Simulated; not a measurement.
One change: `C[CH2][Al]([CH3])[Cl]` becomes `[CH3][Al]([SiH3])[Cl]`.

PBE0-D4/def2-TZVP geometries, multiplicity 1. Each molecule was computed in one conformer, which needn't be the lowest.

```
                                          property  `C[CH2][Al]([CH3])[Cl]`
                 HOMO energy (PBE/def2-TZVPP) / eV                    -6.29
               LUMO energy (B3LYP/def2-TZVPP) / eV                    -0.85
              HOMO–LUMO gap (PBE0/def2-TZVPP) / eV                     6.91
size of the dipole moment (ωB97M-V/def2-TZVPP) / D                     2.01
             HOMO energy (ωB97M-V/def2-TZVPP) / eV                    -9.74
               HOMO–LUMO gap (PBE/def2-TZVPP) / eV                     4.88
```

Problem. Give the same properties after the change, and the shifts. (Best estimate.)

Solution. The calculation gave: 
| property | `[CH3][Al]([SiH3])[Cl]` | shift |
| --- | --- | --- |
| HOMO energy (PBE/def2-TZVPP) / eV | -6.43 | -0.14 |
| LUMO energy (B3LYP/def2-TZVPP) / eV | -1.76 | -0.91 |
| HOMO–LUMO gap (PBE0/def2-TZVPP) / eV | 5.96 | -0.95 |
| size of the dipole moment (ωB97M-V/def2-TZVPP) / D | 1.68 | -0.33 |
| HOMO energy (ωB97M-V/def2-TZVPP) / eV | -9.56 | 0.18 |
| HOMO–LUMO gap (PBE/def2-TZVPP) / eV | 4.09 | -0.79 |

Dipoles are sizes alone; their direction can turn.

Positive LUMOs are unbound, so they and the gaps depend on the basis.

B3LYP here is the variant with VWN-RPA as its local correlation; programs differ in this.

Wall-clock times of runs on species here (10 to 13 atoms): PBE0-D4/def2-TZVPP single point (2 runs), 1.9 s each; B97M-V/def2-TZVPP single point (2 runs), 4.2 to 4.4 s each; wB97M-V/def2-TZVPP single point (2 runs), 6 to 6.5 s each; PBE0-D4/def2-TZVP relaxation (2 runs), 13 s each; PBE0-D4/def2-TZVP vibrational analysis (2 runs), 76 s to 1.7 min each. They ran on 2 to 4 threads of AMD EPYC 9R45 (where recorded). Some hosts were shared, so the times are rough. The program was a development build.
